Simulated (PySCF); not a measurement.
Gas-phase reaction: Br₂ + 2 CF₄ → 2 CF₃Br + 2 F

Method: PySCF energies plus ideal-gas RRHO corrections (1 bar). † marks an energy on the PBE0/def2-TZVP geometry and frequencies; other levels use their own. CCSD(T) freezes the core. 6-31G* has spherical d functions here. Open shells (unrestricted): F (multiplicity 2, electronic degeneracy 6); the rest are closed-shell singlets. Spin-orbit splitting is ignored; it lowers the true energy and changes the entropy of F. B3LYP is the form with VWN-RPA correlation. Br: all electrons, no relativistic terms. CCSD(T) isn't extrapolated to the basis-set limit; its ΔH°(298 K) is 677.2 kJ in def2-SVP and 670.8 kJ in def2-TZVPP. The harmonic model lacks anharmonicity and excited electronic states, which grow with temperature; levels with a mode under 35 cm⁻¹ are left out.

ΔH° and ΔS° at 298 K: B3LYP/6-31G* 712 kJ, 148 J/K; CCSD(T)/def2-SVP† 677 kJ, 148 J/K; CCSD(T)/def2-TZVPP† 671 kJ, 148 J/K; HF/6-31G* 495 kJ, 147 J/K.

Q: With the heat capacities included, give log10 K (1 bar) at 500, 600, 800, 1400, 1800 K from B3LYP/6-31G*, CCSD(T)/def2-SVP†, CCSD(T)/def2-TZVPP†, HF/6-31G*.

A: 
| T (K) | B3LYP/6-31G* | CCSD(T)/def2-SVP† | CCSD(T)/def2-TZVPP† | HF/6-31G* |
|---|---|---|---|---|
| 500 | -66.5 | -62.9 | -62.2 | -43.9 |
| 600 | -54.0 | -51.0 | -50.5 | -35.2 |
| 800 | -38.4 | -36.2 | -35.7 | -24.3 |
| 1400 | -18.2 | -16.9 | -16.7 | -10.2 |
| 1800 | -12.2 | -11.2 | -11.0 | -5.9 |
